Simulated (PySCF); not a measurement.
# The 17-electron isoelectronic series, spin-free X2C

Calculated with PySCF 2.14 from differences of total energies of unrestricted determinants, without spin-orbit coupling. Each ion has its own even-tempered basis scaled to its charge (16s13p4d4f for the first); frozen: 1s2. Ionisation energies in eV.

```
  ion      configuration      UHF      LDA      PBE     PBE0   r2SCAN  MP2 (outer shells)  CCSD (outer shells)  NIST (with spin-orbit, Breit and QED)
Es⁸²⁺  [Ne] 3s2 3p5 (2P)  12175.5  12176.2  12178.4  12178.2  12179.5             12177.0              12177.0                        11740 ± 170 (t)
Fm⁸³⁺  [Ne] 3s2 3p5 (2P)  12478.6  12479.2  12481.4  12481.2  12482.5             12480.0              12480.0                        12020 ± 190 (t)
Md⁸⁴⁺  [Ne] 3s2 3p5 (2P)  12786.1  12786.7  12789.0  12788.8  12790.1             12787.6                  n/a                        12310 ± 200 (t)
No⁸⁵⁺  [Ne] 3s2 3p5 (2P)  13098.2  13098.8  13101.1  13100.9  13102.3             13099.8                  n/a                        12600 ± 220 (t)
Lr⁸⁶⁺  [Ne] 3s2 3p5 (2P)  13415.0  13415.4  13417.8  13417.6  13419.0             13416.4              13416.4                        12890 ± 240 (t)
Rf⁸⁷⁺  [Ne] 3s2 3p5 (2P)  13736.4  13736.7  13739.2  13739.0  13740.4             13737.9              13737.9                        13190 ± 250 (t)
Db⁸⁸⁺  [Ne] 3s2 3p5 (2P)  14062.4  14062.8  14065.2  14065.1  14066.6             14063.9              14063.9                        13500 ± 300 (t)
Sg⁸⁹⁺  [Ne] 3s2 3p5 (2P)  14393.3  14393.5  14396.0  14395.9  14397.4             14394.8              14394.8                        13800 ± 300 (t)
Bh⁹⁰⁺  [Ne] 3s2 3p5 (2P)  14728.9  14729.1  14731.7  14731.5  14733.1             14730.5              14730.5                        14100 ± 300 (t)
Hs⁹¹⁺  [Ne] 3s2 3p5 (2P)  15069.4  15069.5  15072.2  15072.0  15073.6             15070.9              15070.9                        14400 ± 300 (t)
```

Each ion has its own basis, which adds noise of up to about 0.1 % along the series.

NIST values marked (s) are semi-empirical, (t) theoretical. Open shells are high-spin determinants of the terms that Hund's rules give.

Spin-orbit coupling of the open shells is absent from the calculated values and included in NIST's; it grows fast with Z.
